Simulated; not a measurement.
Values are calculated unless marked as measured or tabulated.
Kinetic energies: the exact non-interacting value of the Kohn-Sham orbitals and orbital-free approximations, as 100 (|E| - |E exact|)/|E exact|, negative where the magnitude is too small. Species: Cd [Kr] 4d10 5s2; Sr [Kr] 5s2; Bi [Hg] 6p3; Au [Xe] 4f14 5d10 6s1. Code: a radial shooting solver on a logarithmic mesh with Libxc functionals. Model: non-relativistic Kohn-Sham, PBE, spin-polarised, spherical densities, point nucleus. Every spin shell is full or empty, so the densities are truly spherical. Functionals are evaluated on that one density, not self-consistently.

| functional | Cd | Sr | Bi | Au |
|---|---|---|---|---|
| exact (hartree) | 5464.79 | 3131.29 | 20094.7 | 17864.8 |
| Thomas-Fermi | -5.35 | -5.76 | -4.55 | -4.65 |
| TF + vW/9 | -0.67 | -0.70 | -0.67 | -0.69 |
| TF + vW/5 | +3.07 | +3.34 | +2.44 | +2.47 |
| LC94 | +0.08 | +0.06 | +0.03 | +0.01 |
| APBEK | +0.13 | +0.13 | +0.05 | +0.04 |
| revAPBEK | +0.32 | +0.34 | +0.19 | +0.17 |
| Perdew 92 | -0.66 | -0.69 | -0.66 | -0.69 |
| LKT | +19.49 | +21.34 | +15.70 | +15.98 |
| DePristo-Kress | -0.08 | -0.06 | -0.19 | -0.21 |
| Ernzerhof | -0.39 | -0.37 | -0.46 | -0.48 |

Timing: 4 timed runs behind this took 0.19 to 0.31 s of wall time each, on one thread of Intel Xeon Platinum 8488C. The hosts were shared with other jobs.
